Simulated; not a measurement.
Results of a calculation; reference values are marked as such.
Mt, 109 electrons, occupied as [Rn] 5f14 6d7 7s2 (a chosen configuration; the ground configuration is not known).

Code: a radial shooting solver on a logarithmic mesh with Libxc functionals. Model: scalar-relativistic Kohn-Sham, LDA (Slater exchange, Perdew-Wang correlation), spin-polarised, spherical densities, finite nucleus; open shells are filled with parallel spins first (spin-orbit coupling, left out, can overturn this in heavy ions); Fermi nuclear charge, rms radius 6.02 fm (estimated from 0.836 A^(1/3) + 0.57 fm); hard spherical wall at 3.5 bohr.

Energy parts (eV):
total: -1185536.79
kinetic: 1532858.96
electron-nucleus: -3129094.38
Hartree: 427793.31
exchange-correlation: -17094.68

Orbitals (lengths in bohr, moments of r in powers of bohr; r(max) is where P^2 peaks):
orbital  occ.  eigenvalue (eV)      <r^2>    r(max)
1s up       1        -178329.5  0.0001550  0.005676
1s down     1        -178329.5  0.0001550  0.005676
2s up       1        -35805.13   0.002262   0.03621
2s down     1        -35805.04   0.002262   0.03621
2p up       3        -27436.48   0.002287   0.03306
2p down     3        -27436.39   0.002287   0.03306
3s up       1        -9507.881    0.01466    0.1043
3s down     1        -9507.836    0.01466    0.1043
3p up       3        -7265.587    0.01722    0.1120
3p down     3        -7265.542    0.01722    0.1120
3d up       5        -5819.862    0.01464   0.09254
3d down     5        -5819.795    0.01464   0.09254
4s up       1        -2657.929    0.06564    0.2312
4s down     1        -2657.850    0.06564    0.2312
4p up       3        -1931.338    0.08183    0.2565
4p down     3        -1931.261    0.08182    0.2565
4d up       5        -1381.160    0.08822    0.2592
4d down     5        -1381.072    0.08822    0.2592
4f up       7        -858.1130    0.08044    0.2188
4f down     7        -858.0297    0.08044    0.2188
5s up       1        -656.9532     0.2558    0.4623
5s down     1        -656.7823     0.2559    0.4623
5p up       3        -416.4881     0.3405    0.5264
5p down     3        -416.3250     0.3405    0.5265
5d up       5        -219.0005     0.4434    0.5809
5d down     5        -218.8176     0.4430    0.5809
5f up       7         -38.3279     0.7161    0.6552
5f down     7         -37.9509     0.7101    0.6548
6s up       1        -101.1189      1.124    0.9327
6s down     1        -100.3672      1.118    0.9313
6p up       3         -40.6768      1.822     1.140
6p down     3         -39.4053      1.809     1.136
6d up       5           3.8077      3.336     1.551
6d down     2           5.3669      3.346     1.547
6f up       0          35.6722      5.101     2.287
6f down     0          37.0055      5.136     2.299
7s up       1           4.1973      4.656     2.109
7s down     1           5.5679      4.681     2.116
7p up       0          22.4449      5.292     2.416
7p down     0          23.5543      5.317     2.421
7d up       0          49.8610      5.133     2.663
7d down     0          50.8804      5.132     2.667

The highest occupied level is 7s down at 5.568 eV. The spin density at the nucleus is -48.41 e/bohr^3 (1s -1.04, 2s -5.45, 3s 1.58, 4s 2.19, 5s -0.39, 6s -85.06, 7s 39.76). The electron density at the nucleus is 3.06e+07 e/bohr^3 (large components only). Spin moment in Bohr magnetons: 3. Summed over all electrons, <r^2> = 65.74 bohr^2, which gives a Langevin (diamagnetic) susceptibility term of -52.1 x 10^-6 cm^3/mol.

The run behind this took 0.36 s of wall time on one thread (processor not recorded).
